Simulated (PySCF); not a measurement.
Choosing a molecule for a target property.

All species are isolated and taken at one optimised geometry, non-relativistic unless stated. Electronic properties by PySCF.

Dipoles, sizes and rotational constants follow the conformer. The torsions of the flexible species, by atom-mapped SMILES:
- `[cH:1]1[cH:2][cH:3][c:4](-[c:5]2[cH:6][cH:7][cH:8][n:9][cH:10]2)[cH:11][cH:12]1`: C3–C4–C5–C6 -139°
- `[CH:1]#[C:2][C:3]1([C:4]#[CH:5])[CH2:6]/[C:7]1=[CH:8]\[CH2:9][Cl:10]`: C7–C8–C9–Cl10 111°
- `[CH2:1]=[CH:2][Si@@H:3]([S:4][SiH3:5])[N:6]([SiH3:7])[SiH3:8]`: C1–C2–Si3–S4 93°, C2–Si3–S4–Si5 -58°, C2–Si3–N6–Si7 -132°
- `[CH3:1][SiH2:2][P:3]([CH3:4])[c:5]1[cH:6][cH:7][cH:8][n:9][cH:10]1`: C1–Si2–P3–C4 -68°, Si2–P3–C5–C6 -72°

(1) Wanted: HOMO energy between -7.3 eV and -6.7 eV (PBE0/pcSseg-1) and dipole moment below 2 D (PBE0/pcSseg-1), at GFN2-xTB geometries. Which candidate meets both?
A. `C1=CC=C(C2=CC=CN=C2)C=C1`
B. `C=C[Si@@H](S[SiH3])N([SiH3])[SiH3]`
C. `C#CC1(C#C)C/C1=C\CCl`
D. `C[SiH2]P(C)c1cccnc1`

Results:

(1) B. Computed values:
```
                           species  HOMO energy  dipole moment
              C#CC1(C#C)C/C1=C\CCl     -7.42 eV         1.90 D
C=C[Si@@H](S[SiH3])N([SiH3])[SiH3]     -7.25 eV         1.74 D
          C1=CC=C(C2=CC=CN=C2)C=C1     -6.92 eV         2.33 D
               C[SiH2]P(C)c1cccnc1     -6.47 eV         2.05 D
```

Timing: 4 timed runs behind this (PBE0/pcSseg-1 NMR shielding; inputs of 17 to 22 atoms) took 39 s to 2.2 min of wall time each, on one thread of Arm Neoverse N1 or Arm Neoverse V1 (where recorded). Some hosts were shared with other jobs, which can slow a run.
